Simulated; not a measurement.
Gas-phase electronic energies from the program, PBE0-D4/def2-TZVP geometries. CCSD(T)/CBS is the MP2 limit (def2-TZVPP, def2-QZVPP) plus CCSD(T) − MP2 in def2-TZVPP, frozen cores. This one scheme is used for every species. Functionals use def2-TZVPP. B3LYP here is the variant with VWN-RPA as its local correlation; programs differ in this. One conformer a species, not always the lowest.

Reaction (substitution at a C–F bond): `C[SiH2]C(F)F` + NH₃ → `C[SiH2]C(N)F` + H–F

`C[SiH2]C(F)F`:

Z-matrix (Å, degrees):
```
C
Si 1 1.865
H 1 1.093 2 111.2
H 1 1.092 2 110.7 3 -120.0
H 1 1.092 2 110.4 3 120.2
C 2 1.921 1 109.0 3 -61.3
H 2 1.487 1 111.7 3 56.5
H 2 1.484 1 112.2 3 -179.6
F 6 1.366 2 110.8 1 -175.9
F 6 1.370 2 109.9 1 -57.6
H 6 1.098 2 114.7 1 62.8
```

NH₃:

Z-matrix (Å, degrees):
```
N
H 1 1.013
H 1 1.013 2 107.1
H 1 1.013 2 107.1 3 -114.5
```

`C[SiH2]C(N)F`:

Cartesian coordinates in Å:
```
C -0.374 -1.700 -0.421
Si 0.849 -0.566 0.424
C 0.385 1.251 0.082
N -0.959 1.526 0.387
F 0.698 1.513 -1.287
H -0.080 -2.744 -0.293
H -1.377 -1.587 -0.002
H -0.416 -1.489 -1.492
H 0.846 -0.779 1.896
H 2.225 -0.793 -0.090
H 1.024 1.934 0.650
H -1.611 0.937 -0.112
H -1.211 2.497 0.259
```

H–F:

Z-matrix (Å, degrees):
```
F
H 1 0.920
```

CCSD(T)/CBS gives -0.30 eV.

(1) Another level gave -0.23 eV. Which?
A. PBE0/def2-TZVPP
B. MP2/def2-TZVPP
C. CCSD(T)/def2-TZVPP
D. B3LYP/def2-TZVPP

Largest T1 diagnostic among the species: 0.012.

## Answers

(1) A. PBE0 -0.23, B3LYP -0.15, CCSD(T)/def2-TZVPP -0.27, MP2/def2-TZVPP -0.35 eV.

In def2-TZVPP, CCSD(T) changes the Hartree–Fock value by −0.19 eV (the triples alone add −0.02 eV) and MP2 changes it by −0.27 eV. The D4 term adds −0.07 eV with B3LYP and −0.04 eV with PBE0; it sums over pairs of atoms, weighted by their polarisabilities, and B3LYP, whose exchange is more repulsive, gets the larger term.

CCSD(T)/CBS has its own doubt, a few kJ/mol and more with outer-core shells, so smaller differences from it don't rank the levels.

Wall-clock times of runs on species here (2 to 13 atoms): PBE0-D4/def2-TZVPP single point (4 runs), 0.15 to 3 s each on 2 to 4 threads; CCSD(T)/def2-QZVPP single point (2 runs), 0.75 to 10 s each on 2 threads; PBE0-D4/def2-TZVP relaxation (4 runs), 0.76 to 33 s each on 2 to 4 threads; CCSD(T)/def2-TZVPP single point (4 runs), 0.25 s to 3.3 min each on 2 to 4 threads. They ran on various AMD EPYC, Arm Neoverse and Intel Xeon processors (where recorded). Some hosts were shared, so the times are rough. The program was a development build.
